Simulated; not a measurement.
`B/N=C(/O)[SiH3]` + `C[SiH]([AlH2])Cl` → `C[Si]([AlH2])([SiH3])Cl` + `BN=CO`  (formal exchange of groups at the Si–C bond)

Computed with an electronic-structure code on PBE0-D4/def2-TZVP structures; ΔE is electronic, products minus reactants. CCSD(T)/CBS is the MP2 limit (def2-TZVPP, def2-QZVPP) plus CCSD(T) − MP2 in def2-TZVPP, frozen cores. Functionals use def2-TZVPP. B3LYP here is the variant with VWN-RPA as its local correlation; programs differ in this. One conformer a species, not always the lowest.

`B/N=C(/O)[SiH3]`:

Cartesian coordinates in Å:
```
B 0.281 0.481 2.164
N 0.324 -0.020 0.900
C 0.301 -0.420 -0.278
O 1.092 -1.424 -0.728
Si -0.833 0.301 -1.623
H 1.009 1.388 2.458
H -0.472 -0.005 2.960
H 1.635 -1.735 0.010
H 0.006 0.835 -2.723
H -1.634 1.377 -0.997
H -1.708 -0.779 -2.143
```

`C[SiH]([AlH2])Cl`:

Z-matrix (Å, degrees):
```
C
Si 1 1.873
H 1 1.092 2 111.3
H 1 1.094 2 110.0 3 120.2
H 1 1.092 2 110.3 3 -120.3
Al 2 2.466 1 114.8 3 -58.9
Cl 2 2.082 1 107.8 3 62.7
H 2 1.493 1 108.2 3 176.4
H 6 1.591 2 119.3 1 -60.7
H 6 1.587 2 121.3 1 119.0
```

`C[Si]([AlH2])([SiH3])Cl`:

Cartesian coordinates in Å:
```
C -0.385 -1.066 -1.541
Si 0.102 0.237 -0.284
Al -1.605 1.870 0.374
Si 1.351 -0.716 1.452
Cl 1.403 1.585 -1.255
H -1.044 -1.805 -1.076
H -0.915 -0.615 -2.383
H 0.498 -1.585 -1.922
H -2.809 2.199 -0.610
H -1.439 2.687 1.725
H 2.512 -1.482 0.920
H 0.485 -1.650 2.227
H 1.845 0.342 2.372
```

`BN=CO`:

```xyz
8

B    -1.442   -0.538   -0.164
N    -0.259    0.122   -0.023
C     0.796    0.756    0.104
O     2.021    0.215    0.215
H    -1.840   -0.796   -1.265
H    -2.055   -0.857    0.815
H     0.850    1.844    0.141
H     1.929   -0.746    0.177
```

Is it downhill or uphill in electronic energy at CCSD(T)/CBS, and by how much? (An estimate is asked.)

The program gave: Downhill: ΔE = -15.4 kJ/mol.

What do these levels give: PBE-D4, PBE0-D4, B3LYP-D4, ωB97X-V, r2SCAN, HF/def2-TZVPP, MP2/def2-TZVPP, SCS-MP2/def2-TZVPP, MP2/def2-QZVPP, SCS-MP2/def2-QZVPP, HF/CBS(def2), CCSD/CBS(def2)? (An estimate is asked.)

Computed: PBE-D4 -28.7, PBE0-D4 -27.5, B3LYP-D4 -17.7, ωB97X-V -17.1, r2SCAN -20.7, HF/def2-TZVPP -7.4, MP2/def2-TZVPP -12.8, SCS-MP2/def2-TZVPP -9.8, MP2/def2-QZVPP -12.3, SCS-MP2/def2-QZVPP -9.3, HF/CBS(def2) -6.2, CCSD/CBS(def2) -14.3 kJ/mol.

Largest T1 diagnostic among the species: 0.015.

In def2-TZVPP, CCSD(T) changes the Hartree–Fock value by −8.2 kJ/mol (the triples alone add −1.1 kJ/mol) and MP2 changes it by −5.4 kJ/mol. The D4 term adds −4.2 kJ/mol with B3LYP and −2.6 kJ/mol with PBE0; it sums over pairs of atoms, weighted by their polarisabilities, and B3LYP, whose exchange is more repulsive, gets the larger term.

Wall-clock times of runs on species here (8 to 13 atoms): PBE-D4/def2-TZVPP single point (4 runs), 2.1 to 4.3 s each; PBE0-D4/def2-TZVPP single point (4 runs), 2.8 to 6 s each; wB97X-V/def2-TZVPP single point (4 runs), 6 to 15 s each; MP2/def2-QZVPP single point (4 runs), 22 to 36 s each; PBE0-D4/def2-TZVP vibrational analysis (3 runs), 2 to 3.5 min each; CCSD(T)/def2-TZVPP single point (4 runs), 69 s to 15 min each. They ran on 2 to 4 threads of various Arm Neoverse processors. The hosts were shared with other jobs. The program was a development build.
